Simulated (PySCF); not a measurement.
## Ra(NC)2 at several levels of theory

Computed with PySCF 2.14.0 (density fitting, no spin-orbit coupling) at the geometry relaxed with PBE0:

```xyz
5
Ra(NC)2 (singlet)
Ra    0.9275    0.0170    0.0000
N    -0.3352   -0.0061    2.2421
C    -0.3448   -0.0063    3.4238
N    -0.3352   -0.0061   -2.2421
C    -0.3448   -0.0063   -3.4238
```

```tsv
level	basis	state	HOMO (eV)	gap (eV)	charge on Ra1 (e)	dipole about the centre of mass (D)	largest force component (eV/Å)
PBE0	Ra CRENBL with ECP78, N def2-SVP, C def2-SVP	singlet	-7.18	4.80	1.27	8.42	0.00
TPSSh	the same	singlet	-6.41	3.87	1.25	8.35	0.58
PBE	the same	singlet	-5.68	2.72	1.14	8.09	1.31
wB97X	the same	singlet	-9.72	8.97	1.30	8.62	0.36
PBE0	Ra CRENBL with ECP78, N def2-TZVP, C def2-TZVP	singlet	-7.34	4.98	1.51	8.46	0.90
PBE0	Ra cc-pVDZ-X2C, N x2c-SVPall, C x2c-SVPall	singlet	-7.19	4.66	1.17	8.50	0.12
```

Charges are Mulliken's, which hang on the basis. The relaxation used the grid (50, 194), these runs (75, 302) or, all-electron (x2c bases, spin-free X2C Hamiltonian), (99, 590).

Task: What does revPBE with Ra CRENBL with ECP78, N def2-SVP, C def2-SVP give here?

Result: state singlet, HOMO (eV) -5.63, gap (eV) 2.69, charge on Ra1 (e) 1.16, dipole about the centre of mass (D) 8.13, largest force component (eV/Å) 1.62. Time: 2.9 s on 2 threads of Arm Neoverse V2, with other jobs on the host, from an already converged density.

In the first row's basis the gap widens with exact exchange: 2.7 eV for revPBE, PBE (none); 3.9 to 4.8 eV for TPSSh, PBE0 (a fixed share); 9.0 eV for wB97X (rising or full at long range).

No frequency check is given that shows the relaxed geometry to be a minimum, and it was reached by following one of several unstable modes of a saddle point.
